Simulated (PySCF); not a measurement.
Solvent effects on NMR parameters

Structure with atom numbers: `[CH3:1][C:2](=[O:3])[SiH2:4][CH:5]([SiH3:6])[SiH3:7]`. Each H is labelled by its parent atom.

GIAO PBE0/pcSseg-1 in PySCF 2.14 on one PBE0-D3(BJ)/def2-SVP conformer, non-relativistic, equivalent nuclei averaged. Solvents enter as an IEF-PCM continuum (cyclohexane with ε = 2.0, acetonitrile with ε = 35.7) around the gas-phase geometry. Shifts are referred to TMS computed in the same medium.

Gas phase, δ in ppm: C2 244.1, C1 39.6, C5 -28.7, Si4 -49.8, Si6/Si7 -62.7, H(Si4) 4.52, H(Si6)/H(Si7) 4.03, H(C1) 2.43, H(C5) -0.96. Dipole moment 2.68 D.

Problem. How does each δ change in the continuum?

Solution. 
```
        atoms                                  environment  Δδ, cyclohexane  Δδ, acetonitrile
           C2                              carbonyl carbon             +3.1              +8.6
           C1                methyl carbon α to a carbonyl             +0.8              +2.1
           C5                        sp3 CH bonded to 3 Si             +0.2              +0.6
          Si4                   silicon bonded to 2 C, 2 H             +0.9              +2.7
      Si6/Si7                     silicon bonded to C, 3 H             +0.1              +0.5
       H(Si4)          hydrogen on a silicon bonded to 2 C             0.00             +0.02
H(Si6)/H(Si7)            hydrogen on a silicon bonded to C            -0.04             -0.11
        H(C1)  hydrogen on a methyl carbon α to a carbonyl            +0.08             +0.19
        H(C5)         hydrogen on an sp3 CH bonded to 3 Si            +0.15             +0.44
```

Changes are relative to the gas phase. The dipole moment becomes 3.05 D in cyclohexane, 3.76 D in acetonitrile.

Problem. Which of the listed nuclei move most (in ppm), and what does the model miss? (N and O are left out, as their reference compounds move with the solvent too.)

Solution. C2 (carbonyl carbon, +8.6 ppm) in acetonitrile. A continuum only polarises the solute; specific hydrogen bonds, the anisotropy of aromatic solvents and changes of geometry or conformer are outside it.

Run times: 3 timed runs behind this (PBE0/pcSseg-1 NMR shielding; inputs of 19 atoms) needed 33 to 36 s of wall time each, on one thread of Arm Neoverse V2. The hosts were shared with other jobs, which can slow a run.
